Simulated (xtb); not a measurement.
Al$_{2}$Br$_{4}$Cl$_{2}$, charge +2, singlet, at a GFN2-xTB geometry of the parent state (such geometries of metal compounds can be far from the true shape) (a state made from the parent by changing its charge); GFN0-xTB run with xtb.

Here is a job for xtb.
```
$ xtb mol.xyz --gfn 0 --chrg 2 --uhf 0 --json

# file mol.xyz
8

Al     1.57595536     0.00517341     0.00804786
Al    -1.57595536    -0.00517341    -0.00804786
Cl    -0.00501825     1.56010127    -0.02019171
Br     2.60933037    -0.00076430     2.00133907
Br     2.62957257     0.01796212    -1.97458581
Cl     0.00501825    -1.56010127     0.02019171
Br    -2.62979808     0.05214538     1.97367844
Br    -2.60910486    -0.06934319    -2.00043169
```

The log (banner, timings and long lists left out):

```
   ID    Z sym.   atoms
    1   13 Al     1, 2
    2   17 Cl     3, 6
    3   35 Br     4, 5, 7, 8

           -------------------------------------------------
          |                Calculation Setup                |
           -------------------------------------------------

molecular fragmentation (1/2 indicates fragments):
11111112
# atoms in fragment 1/2:     7     1
 fragment masses (1/2) :      364.58       79.90
CMA distance (Bohr)    :   7.576
constraining FC (au)   :  0.0500

           -------------------------------------------------
          |                 G F N 0 - x T B                 |
           -------------------------------------------------

          ...................................................
          :                      SETUP                      :
          :.................................................:
          :  # basis functions                  80          :
          :  # atomic orbitals                  72          :
          :  # shells                           24          :
          :  # electrons                        46          :
          :  electronic temp.          300.0000000     K    :
          :  accuracy                    1.0000000          :
          :  -> integral cutoff          0.2500000E+02      :
          :  -> integral neglect         0.1000000E-07      :
          ...................................................

         :::::::::::::::::::::::::::::::::::::::::::::::::::::
         ::                     SUMMARY                     ::
         :::::::::::::::::::::::::::::::::::::::::::::::::::::
         :: total energy             -22.183465469221 Eh    ::
         :: gradient norm              0.035047041053 Eh/a0 ::
         :: HOMO-LUMO gap              0.013169253823 eV    ::
         ::.................................................::
         :: H0 energy                -25.252452448651 Eh    ::
         :: repulsion energy           0.052842263818 Eh    ::
         :: electrostat energy         3.021162119314 Eh    ::
         :: -> Gsolv                   0.000000000000 Eh    ::
         ::    -> Gsasa                0.000000000000 Eh    ::
         ::    -> Gshift               0.000000000000 Eh    ::
         :: dispersion energy         -0.005017403702 Eh    ::
         :: short-range corr.          0.000000000000 Eh    ::
         :: add. restraining           0.000000000000 Eh    ::
         :: total charge               2.000000000000 e     ::
         :::::::::::::::::::::::::::::::::::::::::::::::::::::

           -------------------------------------------------
          |                Property Printout                |
           -------------------------------------------------

    * Orbital Energies and Occupations

         #    Occupation            Energy/Eh            Energy/eV
      -------------------------------------------------------------
         1        2.0000           -0.9872927             -26.8656
       ...           ...                  ...                  ...
        11        2.0000           -0.4599190             -12.5150
        12        2.0000           -0.4593544             -12.4997
        13        2.0000           -0.4524807             -12.3126
        14        2.0000           -0.4490172             -12.2184
        15        2.0000           -0.4450888             -12.1115
        16        1.9999           -0.4384991             -11.9322
        17        1.9986           -0.4359473             -11.8627
        18        1.9914           -0.4342556             -11.8167
        19        1.9814           -0.4335135             -11.7965
        20        1.9685           -0.4330053             -11.7827
        21        1.8998           -0.4318734             -11.7519
        22        1.6734           -0.4306305             -11.7181
        23        1.3626           -0.4298001             -11.6955 (HOMO)
        24        1.1245           -0.4293161             -11.6823 (LUMO)
        25                         -0.1831512              -4.9838
        26                         -0.1800302              -4.8989
        27                         -0.1224543              -3.3322
        28                         -0.1078007              -2.9334
        29                         -0.0990143              -2.6943
        30                         -0.0898658              -2.4454
        31                         -0.0861625              -2.3446
        32                         -0.0826846              -2.2500
        33                         -0.0818259              -2.2266
        34                         -0.0748008              -2.0354
       ...                                ...                  ...
        72                          3.2237935              87.7239
      -------------------------------------------------------------
                  HL-Gap            0.0004840 Eh            0.0132 eV
             Fermi-level            0.0000000 Eh            0.0000 eV

     #   Z          covCN         q      C6AA      α(0)
     1  13 Al       3.416     0.440   135.126    22.636
     2  13 Al       3.416     0.440   135.126    22.636
     3  17 Cl       1.555     0.262    89.924    14.496
     4  35 Br       0.796     0.149   176.428    21.429
     5  35 Br       0.796     0.149   176.428    21.429
     6  17 Cl       1.555     0.262    89.924    14.496
     7  35 Br       0.796     0.149   176.428    21.429
     8  35 Br       0.796     0.149   176.428    21.429

 Mol. C6AA /au·bohr⁶  :       9009.434461
 Mol. C8AA /au·bohr⁸  :     591033.450567
 Mol. α(0) /au        :        159.979661

Wiberg/Mayer (AO) data.
largest (>0.10) Wiberg bond orders for each atom

 ---------------------------------------------------------------------------
     #   Z sym  total        # sym  WBO       # sym  WBO       # sym  WBO
 ---------------------------------------------------------------------------
     1  13 Al   2.781 --     4 Br   0.910     5 Br   0.910     3 Cl   0.476
                             6 Cl   0.476
     2  13 Al   2.781 --     8 Br   0.910     7 Br   0.910     6 Cl   0.476
                             3 Cl   0.476
     3  17 Cl   1.053 --     1 Al   0.476     2 Al   0.476
     4  35 Br   1.018 --     1 Al   0.910
     5  35 Br   1.018 --     1 Al   0.910
     6  17 Cl   1.053 --     2 Al   0.476     1 Al   0.476
     7  35 Br   1.018 --     2 Al   0.910
     8  35 Br   1.018 --     2 Al   0.910
 ---------------------------------------------------------------------------

Topologies differ in total number of bonds
Writing topology from bond orders to xtbtopo.mol

 dipole moment from electron density (au)
     X       Y       Z
  -0.0000  -0.0000   0.0000  total (Debye):    0.000

           -------------------------------------------------
          | TOTAL ENERGY              -22.183465469221 Eh   |
          | GRADIENT NORM               0.035047041053 Eh/α |
          | HOMO-LUMO GAP               0.013169253823 eV   |
           -------------------------------------------------

normal termination of xtb
```
